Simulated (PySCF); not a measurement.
PySCF 2.14 output of an unrestricted TPSS calculation on a single atom or ion in cc-pVDZ-X2C (9s8p6d4f1g, 100 functions), with the spin-free X2C one-electron Hamiltonian (Gaussian nucleus):

```
SCF conv_tol = 1e-09
number electrons alpha = 47  beta = 44
    J. Tao, J. P. Perdew, V. N. Staroverov, and G. E. Scuseria.,  Phys. Rev. Lett. 91, 146401 (2003)
    J. P. Perdew, J. Tao, V. N. Staroverov, and G. E. Scuseria.,  J. Chem. Phys. 120, 6898 (2004)
    J. Tao, J. P. Perdew, V. N. Staroverov, and G. E. Scuseria.,  Phys. Rev. Lett. 91, 146401 (2003)
    J. P. Perdew, J. Tao, V. N. Staroverov, and G. E. Scuseria.,  J. Chem. Phys. 120, 6898 (2004)
cycle= 1 E= -27209.5181852343  delta_E= -0.0142  |g|= 0.0466  |ddm|= 0.902
cycle= 2 E= -27209.5185654865  delta_E= -0.00038  |g|= 0.0119  |ddm|= 0.103
cycle= 3 E= -27209.5186146766  delta_E= -4.92e-05  |g|= 0.00888  |ddm|= 0.0663
cycle= 4 E= -27209.5186420745  delta_E= -2.74e-05  |g|= 0.000644  |ddm|= 0.0193
cycle= 5 E= -27209.5186432418  delta_E= -1.17e-06  |g|= 0.00012  |ddm|= 0.00636
cycle= 6 E= -27209.5186432995  delta_E= -5.77e-08  |g|= 1.83e-05  |ddm|= 0.00164
cycle= 7 E= -27209.5186433002  delta_E= -6.88e-10  |g|= 6.2e-06  |ddm|= 0.000245
converged SCF energy = -27209.5186433002  <S^2> = 3.7534365  2S+1 = 4.0017179
```

The run itself started from symmetry-adapted Hartree-Fock orbitals and held the occupation by maximum overlap, on a logarithmic radial grid, so the iterations belong to that start.

Problem. Which element, charge and spin multiplicity is this?

Solution. Pa (protactinium, neutral), multiplicity 4; the state was [Rn] 5f2 6d1 7s2, one real determinant.

⟨L²⟩ = 30.12 against 56 for a pure K term, so this real determinant mixes terms. Spin-orbit coupling, absent here, splits the open shell strongly.
